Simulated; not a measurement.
Be II, configuration 1s1 2s1 3s1 (not the ground configuration). Method: Dirac Kohn-Sham, PBEsol, spin-unpolarised, spherical densities, finite nucleus; Fermi nuclear charge, rms radius 2.519 fm; computed with a radial shooting solver on a logarithmic mesh with Libxc functionals.

X-ray form factor f0, the Fourier transform of the density (f0(0) = 3):

sin(theta)/lambda (1/angstrom)  f0 (electrons)
0.05                                     2.521
0.1                                      1.808
0.15                                     1.462
0.2                                      1.285
0.25                                     1.118
0.3                                      0.969
0.4                                      0.785
0.5                                      0.697
0.6                                      0.632
0.8                                      0.495
1                                        0.367
1.25                                     0.244
1.5                                      0.162
2                                        0.075

Run time: the calculation behind this took 0.04 s of wall time on one thread (processor not recorded).
